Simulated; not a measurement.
Values are calculated unless marked as measured or tabulated.
Si III, 12 electrons, occupied as [Ne] 3s1.75 3d0.25 (fractional occupations, a model configuration). Level of theory: scalar-relativistic Kohn-Sham, LDA (Slater exchange, Perdew-Wang correlation), spin-polarised, spherical densities, finite nucleus; open shells are filled with parallel spins first; Fermi nuclear charge, rms radius 3.1224 fm (a radial shooting solver on a logarithmic mesh with Libxc functionals).

Local quantities along the radius. ELF = 1/(1 + alpha^2) is the electron localisation function; alpha = (tau - tau_W)/tau_unif compares the Pauli kinetic energy density with that of the uniform gas (summed over spins). tau is taken from the large components.

| r (bohr) | ELF | alpha |
|---|---|---|
| 0.007665 | 1.000 | 0.009886 |
| 0.009822 | 1.000 | 0.01068 |
| 0.01269 | 1.000 | 0.01188 |
| 0.01639 | 1.000 | 0.01366 |
| 0.021 | 1.000 | 0.01628 |
| 0.02713 | 1.000 | 0.02061 |
| 0.03505 | 0.999 | 0.02799 |
| 0.04491 | 0.998 | 0.04105 |
| 0.05801 | 0.995 | 0.06819 |
| 0.07434 | 0.984 | 0.1273 |
| 0.09603 | 0.927 | 0.2816 |
| 0.124 | 0.674 | 0.6956 |
| 0.159 | 0.304 | 1.513 |
| 0.2053 | 0.212 | 1.926 |
| 0.2652 | 0.419 | 1.177 |
| 0.3399 | 0.722 | 0.6201 |
| 0.4391 | 0.851 | 0.4192 |
| 0.5626 | 0.863 | 0.3976 |
| 0.7268 | 0.756 | 0.5679 |
| 0.9388 | 0.313 | 1.482 |
| 1.203 | 0.083 | 3.317 |
| 1.554 | 0.319 | 1.460 |
| 1.991 | 0.802 | 0.4969 |
| 2.572 | 0.610 | 0.7988 |
| 3.323 | 0.110 | 2.841 |
| 4.258 | 0.011 | 9.408 |
| 5.501 | 0.002 | 24.05 |
| 7.106 | 0.000 | 71.94 |
| 9.106 | 0.000 | 355.2 |

On this mesh the ELF has minima near r = 0.21, 1.2 bohr, which separate the shells, and maxima near 0.50 (0.87), 2.0 (0.80).

The calculation behind this took 0.14 s on one thread (processor not recorded).
